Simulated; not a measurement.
Values are calculated unless marked as measured or tabulated.
Valence configurations of Es+ (all share [Rn]). Level of theory: Dirac Kohn-Sham, PBE, spin-unpolarised, spherical densities, point nucleus; open shells fill j = l - 1/2 first (a radial shooting solver on a logarithmic mesh with Libxc functionals). Energies are relative to 5f11 7s1; eigenvalues in eV.

| valence | E (eV) | e(5f5/2) | e(5f7/2) | e(6d3/2) | e(7p1/2) | e(7s1/2) |
|---|---|---|---|---|---|---|
| 5f11 7s1 | 0.000 | -11.947 | -10.170 | - | - | -9.466 |
| 5f10.5 7s1.5 | 0.838 | -14.697 | -12.867 | - | - | -10.191 |
| 5f11 6d0.5 7s0.5 | 1.397 | -11.360 | -9.585 | -6.356 | - | -9.194 |
| 5f11 7s0.5 7p0.5 | 1.759 | -12.534 | -10.755 | - | -6.283 | -9.822 |
| 5f10.5 7s1 7p0.5 | 2.713 | -15.273 | -13.442 | - | -6.758 | -10.530 |
| 5f11 6d1 | 2.836 | -10.832 | -9.060 | -6.037 | - | - |
| 5f11 7p1 | 3.538 | -13.110 | -11.330 | - | -6.590 | - |
| 5f10 7s1.5 7p0.5 | 4.697 | -18.171 | -16.287 | - | -7.226 | -11.236 |
| 5f10 6d1 7s1 | 4.814 | -16.083 | -14.207 | -7.994 | - | -10.240 |
| 5f9 7s1 7p2 | 18.870 | -25.892 | -23.900 | - | -8.848 | -13.453 |

NIST lists [Rn] 5f11 7s1 as the ground configuration; this level of theory agrees among the configurations tried. The energies are those of spherical spin-averaged densities, not of single terms.

Cost: 10 timed runs behind this took 0.3 to 0.34 s of wall time each (median 0.33 s), on one thread (processor not recorded).
